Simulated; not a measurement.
Ideal-gas functions of BFH2OSi (`F[SiH]1BO1`) at 400 K and 1 bar, from a frequency run at PBE0-D4/def2-TZVP.

Molar mass 75.91 g/mol, point group C1 (symmetry number 1), electronic degeneracy 1, moments of inertia 28.439, 108.566, 110.748 u Å². Harmonic wavenumbers (cm⁻¹, unscaled): 267, 273, 550, 662, 738, 751, 845, 929, 1015, 1307, 2273, 2698.

Use S(trans) = R[1.5 ln M + 2.5 ln T − 1.1517]; rotational temperatures θ = 24.2544 K / I; S(rot) = R[ln(√π/σ · √(T³/θAθBθC)) + 1.5]; for each mode x = 1.438777 ν̃/T, S = R[x/(eˣ − 1) − ln(1 − e⁻ˣ)] and H = RT x/(eˣ − 1); 1 cm⁻¹ = 0.0119627 kJ/mol; R = 8.31446 J/(mol·K).

Problem. By hand: the entropy, in J/(mol·K).

Solution. Translation 169.0. Rotation: θ = 0.8529, 0.2234, 0.219 K, giving 105.2. Vibration, mode by mode: 8.96, 8.79, 3.88, 2.82, 2.28, 2.19, 1.68, 1.32, 1.03, 0.43, 0.02, 0.01, in all 33.4. Electronic 0.0. Sum 307.6 J/(mol·K).

Problem. By hand: H − E and G − E in kJ/mol, counted from the electronic energy.

Solution. Zero-point energy ½ × 12308 × 0.0119627 = 73.6; thermal vibration 8.5; translation, rotation and pV give 4 RT = 13.3. H − E = 95.4 kJ/mol, and G − E = 95.4 − 400 × 307.6/1000 = -27.6 kJ/mol.

Vibration gives 11 % of the entropy. The sum counts one conformer and one mirror image; others add a mixing term.

Wall-clock times of runs on this molecule (6 atoms): PBE0-D4/def2-TZVP relaxation, 26 s; PBE0-D4/def2-TZVP vibrational analysis, 62 s. They ran on 2 threads of Arm Neoverse V1. The hosts were shared, and the program was a development build.
